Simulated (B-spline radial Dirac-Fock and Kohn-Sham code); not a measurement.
## M5 emission of Rn

System: neutral radon, 1s2 2s2 2p6 3s2 3p6 3d10 4s2 4p6 4d10 4f14 5s2 5p6 5d10 6s2 6p6.

Input of the calculation (task.json; shells as n, l, electrons):

```json
{"items": [{
  "Z": 86,
  "q": 0,
  "cfg": [[1, 0, 2], [2, 0, 2], [2, 1, 6], [3, 0, 2], [3, 1, 6], [3, 2, 10], [4, 0, 2], [4, 1, 6], [4, 2, 10], [4, 3, 14], [5, 0, 2], [5, 1, 6], [5, 2, 10], [6, 0, 2], [6, 1, 6]],
  "A": 222,
  "rrms": 5.6915,
  "do": ["binding", "quiet", "decay"],
  "holes": ["K", "L1", "L2", "L3", "M1", "M2", "M3", "M4", "M5", "N1", "N2", "N3", "N4", "N5", "N6", "N7"]
}]}
```

Run with: `python xray_run.py task.json out`

The computed values come from a B-spline atomic structure program: one-electron (LDA, Dirac) transition rates at Dirac-Fock energies.

```csv
line,multipole,energy (eV),width (meV),share (%)
M5-N3,E1,2089.1,3.10,2.92
M5-N6,E1,2656.7,4.97,4.68
M5-N7,E1,2663.5,97.3,91.7
M5-O3,E1,2757.2,0.644,0.607
M5-P3,E1,2883.2,0.0798,0.0752
```

The listed lines hold 100.0 % of the radiative rate. The radiative width is 0.106 eV in the length form and 0.106 eV in the velocity form; the two differ because the transition energies are not eigenvalue differences of the potential that gave the orbitals.
